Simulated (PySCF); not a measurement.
Spectrum to structure. Computed with TDDFT PBE0/def2-SVPD, vertical, gas phase, core orbitals frozen in the response in PySCF. Geometries: GFN2-xTB, one conformer each.

```tsv
state	λ (nm)	f
S1	278.5	0.355
S2	240.4	0.160
S3	211.9	0.279
S4	208.1	0.011
S5	194.7	0.0022
S6	188.5	0.0060
```

Triplets computed (Tamm–Dancoff): 2.55, 3.96 eV.

Question: Which candidate is it? All have the formula C8H9N.
A. `CNc1cccc2c1C2`
B. `C=C/C=C(/C#N)C(=C)C`
C. `[H]/N=C\C1CC=CC=CC=1`
D. `C=CC(=C)C(=C)CC#N`
E. `C=Nc1ccc(C)cc1`

Answer: B. Its S1 lies at 4.45 eV; the nearest of the others has S1 at 4.10 eV. S1 is HOMO→LUMO (88%), HOMO-1→LUMO (10%). Löwdin shares by element: HOMO carbon 59% or more (atoms not listed hold the other 41%); LUMO carbon 65% or more (atoms not listed hold the other 35%). At the same level the other candidates give, for their lowest levels:
- `[H]/N=C\C1=CC=CC=CC1`: 304 nm (f 0.050); 285 nm (f 0.139); 260 nm (f 0.030); 211 nm (f 0.267); 208 nm (f 0.014); T1 2.76 eV; HOMO -6.77, LUMO -1.83 eV
- `C=CC(=C)C(=C)CC#N`: 238 nm (f 0.062); 228 nm (f 0.194); 206 nm (f 0.197); 194 nm (f 0.002); 182 nm (f 0.008); T1 3.08 eV; HOMO -6.92, LUMO -1.18 eV
- `CNc1cccc2c1C2`: 257 nm (f 0.016); 229 nm (f 0.077); 225 nm (f 0.093); 208 nm (f 0.002); 202 nm (f 0.276); T1 3.87 eV; HOMO -5.88, LUMO 0.05 eV
- `C=Nc1ccc(C)cc1`: 302 nm (f 0.102); 253 nm (f 0.003); 226 nm (f 0.151); 220 nm (f 0.086); 207 nm (f 0.042); T1 3.18 eV; HOMO -6.39, LUMO -1.09 eV

Shape of the structure used: `[CH2:1]=[CH:2]/[CH:3]=[C:4](/[C:5]#[N:6])[C:7](=[CH2:8])[CH3:9]`: C1–C2–C3–C4 -174°, C3–C4–C7–C8 48°.

Cost: 5 timed runs behind this (TDDFT PBE0/def2-SVPD; inputs of 18 atoms) took 47 s to 2 min of wall time each (median 87 s), on one thread of various Arm Neoverse and Intel Xeon processors (where recorded). Some hosts were shared, so the times are rough.
